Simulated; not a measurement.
Isoelectronic series with 9 electrons, each ion in its NIST ground configuration. Method: scalar-relativistic Kohn-Sham, PBE, spin-polarised, spherical densities, finite nucleus; open shells are filled with parallel spins first (spin-orbit coupling, left out, can overturn this in heavy ions); Fermi nuclear charge, rms radius of each element as measured or else 0.836 A^(1/3) + 0.57 fm; computed with a radial shooting solver on a logarithmic mesh with Libxc functionals. Total energies (hartree) and orbital eigenvalues (Ry):

[
 {"ion": "F", "configuration": "[He] 2s2 2p5", "E (hartree)": "-99.75930", "2p down": "-0.75154", "2p up": "-0.87124", "2s down": "-2.12897", "2s up": "-2.25433"},
 {"ion": "Cl8+", "configuration": "[He] 2s2 2p5", "E (hartree)": "-433.58303", "2p down": "-27.56045", "2p up": "-27.91130", "2s down": "-31.81596", "2s up": "-32.12261"},
 {"ion": "Mn16+", "configuration": "[He] 2s2 2p5", "E (hartree)": "-1012.18333", "2p down": "-86.83927", "2p up": "-87.41985", "2s down": "-94.44803", "2s up": "-94.93696"},
 {"ion": "As24+", "configuration": "[He] 2s2 2p5", "E (hartree)": "-1841.08781", "2p down": "-178.7492", "2p up": "-179.5607", "2s down": "-190.7585", "2s up": "-191.4326"},
 {"ion": "Nb32+", "configuration": "[He] 2s2 2p5", "E (hartree)": "-2928.66083", "2p down": "-303.8314", "2p up": "-304.8762", "2s down": "-322.2083", "2s up": "-323.0724"},
 {"ion": "In40+", "configuration": "[He] 2s2 2p5", "E (hartree)": "-4286.38729", "2p down": "-462.8415", "2p up": "-464.1227", "2s down": "-490.8885", "2s up": "-491.9494"},
 {"ion": "La48+", "configuration": "[He] 2s2 2p5", "E (hartree)": "-5929.5094", "2p down": "-656.7424", "2p up": "-658.2637", "2s down": "-699.6545", "2s up": "-700.9210"},
 {"ion": "Tb56+", "configuration": "[He] 2s2 2p5", "E (hartree)": "-7877.9755", "2p down": "-886.7115", "2p up": "-888.4777", "2s down": "-952.3464", "2s up": "-953.8293"},
 {"ion": "Ta64+", "configuration": "[He] 2s2 2p5", "E (hartree)": "-10157.7975", "2p down": "-1154.154", "2p up": "-1156.171", "2s down": "-1254.118", "2s up": "-1255.831"},
 {"ion": "Tl72+", "configuration": "[He] 2s2 2p5", "E (hartree)": "-12803.5047", "2p down": "-1460.722", "2p up": "-1462.996", "2s down": "-1612.000", "2s up": "-1613.960"},
 {"ion": "Ac80+", "configuration": "[He] 2s2 2p5", "E (hartree)": "-15860.9512", "2p down": "-1808.336", "2p up": "-1810.875", "2s down": "-2035.662", "2s up": "-2037.889"},
 {"ion": "Bk88+", "configuration": "[He] 2s2 2p5", "E (hartree)": "-19393.4571", "2p down": "-2199.214", "2p up": "-2202.027", "2s down": "-2538.880", "2s up": "-2541.398"},
 {"ion": "Db96+", "configuration": "[He] 2s2 2p5", "E (hartree)": "-23489.9207", "2p down": "-2635.910", "2p up": "-2639.008", "2s down": "-3141.725", "2s up": "-3144.565"}
]

Time and hardware: 13 timed runs behind this took 0.07 to 0.09 s of wall time each (median 0.08 s), on one thread (processor not recorded).
